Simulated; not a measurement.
Results of a calculation; reference values are marked as such.
Kinetic energies: the exact non-interacting value of the Kohn-Sham orbitals and orbital-free approximations, as 100 (|E| - |E exact|)/|E exact|, negative where the magnitude is too small. Species: Po+ [Hg] 6p3; Sr [Kr] 5s2; Ca+ [Ar] 4s1; Zn2+ [Ar] 3d10. Code: a radial shooting solver on a logarithmic mesh with Libxc functionals. Model: non-relativistic Kohn-Sham, r2SCAN, spin-polarised, spherical densities, point nucleus; meta-GGA in the generalised Kohn-Sham scheme. Every spin shell is full or empty, so the densities are truly spherical. Functionals are evaluated on that one density, not self-consistently.

functional	Po+	Sr	Ca+	Zn2+
exact (hartree)	20676.0	3131.71	676.663	1777.21
Thomas-Fermi	-4.53	-5.75	-6.92	-6.33
von Weizsacker	-65.16	-54.45	-43.27	-50.59
TF + vW	+30.31	+39.80	+49.81	+43.08
TF + vW/5	+2.44	+3.36	+4.43	+3.55
revAPBEK	+0.20	+0.35	+0.54	+0.25
Perdew 92	-0.65	-0.68	-0.60	-0.83
Thakkar	-0.77	-0.47	-0.18	-0.53
Pearson	-0.80	-1.01	-1.38	-1.28
LKT	+15.65	+21.37	+28.02	+23.42
PG1	+12.19	+16.87	+22.52	+18.56
DePristo-Kress	-0.18	-0.05	+0.05	-0.17
Ernzerhof	-0.45	-0.36	-0.08	-0.45

Run times: 4 timed runs behind this took 0.22 to 0.41 s of wall time each, on one thread (processor not recorded).
